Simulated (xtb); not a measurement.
xtb input (GFN1-xTB):

```bash
xtb mol.xyz --gfn 1 --opt tight --chrg 0 --uhf 1
```
mol.xyz:
```
6

Al     0.51373138    -0.10586590     0.27596507
C     -0.06661567     1.32950840    -0.95262906
H     -0.92803417     1.84076126    -0.51366780
H     -0.38376505     0.87718242    -1.89651772
H      0.71765315     2.05903835    -1.15229376
F     -0.63162976    -1.26419730     0.63230086
```

Output:

```
-----------------------------------------------------------
     |                   =====================                   |
     |                           x T B                           |
     |                   =====================                   |
     |                         S. Grimme                         |
     |          Mulliken Center for Theoretical Chemistry        |
     |                    University of Bonn                     |
      -----------------------------------------------------------

   xtb is free software: you can redistribute it and/or modify it under
   the terms of the GNU Lesser General Public License as published by
   the Free Software Foundation, either version 3 of the License, or
   (at your option) any later version.

   xtb is distributed in the hope that it will be useful,
   but WITHOUT ANY WARRANTY; without even the implied warranty of
   MERCHANTABILITY or FITNESS FOR A PARTICULAR PURPOSE.  See the
   GNU Lesser General Public License for more details.

   Cite this work as:
   * C. Bannwarth, E. Caldeweyher, S. Ehlert, A. Hansen, P. Pracht,
     J. Seibert, S. Spicher, S. Grimme, WIREs Comput. Mol. Sci., 2020, 11,
     e01493. DOI: 10.1002/wcms.1493

   for GFN2-xTB:
   * C. Bannwarth, S. Ehlert and S. Grimme., J. Chem. Theory Comput., 2019,
     15, 1652-1671. DOI: 10.1021/acs.jctc.8b01176
   for GFN1-xTB:
   * S. Grimme, C. Bannwarth, P. Shushkov, J. Chem. Theory Comput., 2017,
     13, 1989-2009. DOI: 10.1021/acs.jctc.7b00118
   for GFN0-xTB:
   * P. Pracht, E. Caldeweyher, S. Ehlert, S. Grimme, ChemRxiv, 2019, preprint.
     DOI: 10.26434/chemrxiv.8326202.v1
   for GFN-FF:
   * S. Spicher and S. Grimme, Angew. Chem. Int. Ed., 2020, 59, 15665-15673.
     DOI: 10.1002/anie.202004239

   for ALPB and GBSA implicit solvation:
   * S. Ehlert, M. Stahn, S. Spicher, S. Grimme, J. Chem. Theory Comput.,
     2021, 17, 4250-4261. DOI: 10.1021/acs.jctc.1c00471

   for ddCOSMO and CPCM-X implicit solvation:
   * M. Stahn, S. Ehlert, S. Grimme, J. Phys. Chem. A,
     2023, XX, XXXX-XXXX. DOI: 10.1021/acs.jpca.3c04382

   for DFT-D4:
   * E. Caldeweyher, C. Bannwarth and S. Grimme, J. Chem. Phys., 2017,
     147, 034112. DOI: 10.1063/1.4993215
   * E. Caldeweyher, S. Ehlert, A. Hansen, H. Neugebauer, S. Spicher,
     C. Bannwarth and S. Grimme, J. Chem. Phys., 2019, 150, 154122.
     DOI: 10.1063/1.5090222
   * E. Caldeweyher, J.-M. Mewes, S. Ehlert and S. Grimme, Phys. Chem. Chem. Phys.
     2020, 22, 8499-8512. DOI: 10.1039/D0CP00502A

   for sTDA-xTB:
   * S. Grimme and C. Bannwarth, J. Chem. Phys., 2016, 145, 054103.
     DOI: 10.1063/1.4959605

   in the mass-spec context:
   * V. Asgeirsson, C. Bauer and S. Grimme, Chem. Sci., 2017, 8, 4879.
[...]
         :: HOMO-LUMO gap              6.337878613303 eV    ::
         ::.................................................::
         :: SCC energy               -10.243195534485 Eh    ::
         :: -> electrostatic           0.031621660476 Eh    ::
         :: repulsion energy           0.057007757783 Eh    ::
         :: dispersion energy         -0.001161690967 Eh    ::
         :: halogen bond corr.         0.000000000000 Eh    ::
         :: add. restraining           0.000000000000 Eh    ::
         :: total charge              -0.000000000000 e     ::
         :::::::::::::::::::::::::::::::::::::::::::::::::::::

           -------------------------------------------------
          |                Property Printout                |
           -------------------------------------------------

    * Orbital Energies and Occupations

         #    Occupation            Energy/Eh            Energy/eV
      -------------------------------------------------------------
         1        2.0000           -0.7800244             -21.2255
         2        2.0000           -0.6273742             -17.0717
         3        2.0000           -0.5282699             -14.3750
         4        2.0000           -0.5255525             -14.3010
         5        2.0000           -0.5125852             -13.9482
         6        2.0000           -0.4863697             -13.2348
         7        2.0000           -0.4860825             -13.2270
         8        2.0000           -0.4569256             -12.4336
         9        1.0000           -0.3666550              -9.9772 (HOMO)
        10                         -0.1337423              -3.6393 (LUMO)
        11                         -0.1244701              -3.3870
        12                         -0.1077565              -2.9322
        13                         -0.1071600              -2.9160
        14                         -0.0704530              -1.9171
        15                         -0.0324019              -0.8817
        16                         -0.0299903              -0.8161
        17                          0.0681967               1.8557
        18                          0.0773483               2.1048
        19                          0.2100850               5.7167
        20                          0.3057176               8.3190
       ...                                ...                  ...
        23                          0.5218638              14.2006
      -------------------------------------------------------------
                  HL-Gap            0.2329128 Eh            6.3379 eV
             Fermi-level           -0.3309945 Eh           -9.0068 eV

  Mulliken/CM5 charges         n(s)   n(p)   n(d)
     1Al    0.36492  0.31854   1.682  0.699  0.254
     2C    -0.15902 -0.28390   1.043  3.116  0.000
     3H     0.06327  0.11676   0.937  0.000  0.000
     4H     0.06327  0.11676   0.937  0.000  0.000
     5H     0.04434  0.09613   0.956  0.000  0.000
     6F    -0.37678 -0.36428   1.774  5.603  0.000

Wiberg/Mayer (AO) data.
largest (>0.10) Wiberg bond orders for each atom
Note: The following floating-point exceptions are signalling: IEEE_DENORMAL
normal termination of xtb

 ---------------------------------------------------------------------------
     #   Z sym  total        # sym  WBO       # sym  WBO       # sym  WBO
 ---------------------------------------------------------------------------
     1  13 Al   1.975 --     6 F    1.044     2 C    0.789
     2   6 C    3.683 --     5 H    0.957     4 H    0.939     3 H    0.939
                             1 Al   0.789
     3   1 H    0.996 --     2 C    0.939
     4   1 H    0.996 --     2 C    0.939
     5   1 H    0.999 --     2 C    0.957
     6   9 F    1.110 --     1 Al   1.044
 ---------------------------------------------------------------------------

Topologies differ in total number of bonds
Writing topology from bond orders to xtbtopo.mol

 dipole moment from electron density (au)
     X       Y       Z
   1.1194   0.8487  -0.1508  total (Debye):    3.591

           -------------------------------------------------
          |                Geometry Summary                 |
           -------------------------------------------------

      molecular mass/u    :       61.0144998
   center of mass at/Å    :        0.0330701      -0.0943002       0.0787249
  moments of inertia/u·Å² :        0.2453372E+02   0.8252881E+02   0.1037856E+03
rotational constants/cm⁻¹ :        0.6871210E+00   0.2042636E+00   0.1624274E+00

 * 4 selected distances

     #   Z          #   Z                                           value/Å
     2   6 C        3   1 H                                       1.0906454
     2   6 C        4   1 H                                       1.0906454
     2   6 C        5   1 H                                       1.0873984 (min)
     1  13 Al       6   9 F                                       1.7091810 (max)

 * 2 distinct bonds (by element types)

   Z      Z             #   av. dist./Å        max./Å        min./Å
   1 H    6 C           3     1.0895630     1.0906454     1.0873984
   9 F   13 Al          1     1.7091810     1.7091810     1.7091810

optimized geometry written to: xtbopt.xyz

           -------------------------------------------------
          | TOTAL ENERGY              -10.187349467669 Eh   |
          | GRADIENT NORM               0.000027266686 Eh/α |
          | HOMO-LUMO GAP               6.337878613303 eV   |
           -------------------------------------------------

------------------------------------------------------------------------
------------------------------------------------------------------------
 total:
 SCF:
 ANC optimizer:
```
